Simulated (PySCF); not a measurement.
# Correlation energy of Lr⁶⁶⁺ (lawrencium, charge +66)

[Kr] 4d1, 2D determinant. Calculation: PySCF 2.14, in an even-tempered Gaussian basis (17 s from 11 bohr⁻², ratio 2.5; 14 p from 14 bohr⁻², ratio 2.5; 8 d from 14 bohr⁻², ratio 2.5; 4 f from 58 bohr⁻², ratio 2.7; 3 g from 88 bohr⁻², ratio 2.7); the spin-free X2C one-electron Hamiltonian (Gaussian nucleus). Frozen: [Ar] 3d10; 9 electrons correlated; the 35 highest virtual orbitals of each spin left out.

```
  level  correlation energy (mhartree)
   CCSD                        -308.91
    (T)                          -0.65
CCSD(T)                        -309.56
```

Diagnostics: T1 = 0.00022, D1 = 0.0005, largest double amplitude 0.018.

Question: Is a single reference adequate?

Answer: Yes, within this model without spin-orbit coupling: T1 lies below 0.03 and no double amplitude reaches 0.07.

At this charge the one-electron X2C treatment keeps the bare 1/r₁₂, with no two-electron picture change or Breit term. The effect here is smaller than on the frozen 1s shell; and a scalar Hamiltonian misses the large spin-orbit splitting of the p shells, which matters for ns² → np² pairs.

The PySCF run behind this needed 2.2 min on one thread of Arm Neoverse V1. The host was shared, so the time is rough. Work shared with other runs, such as the integrals, isn't counted.
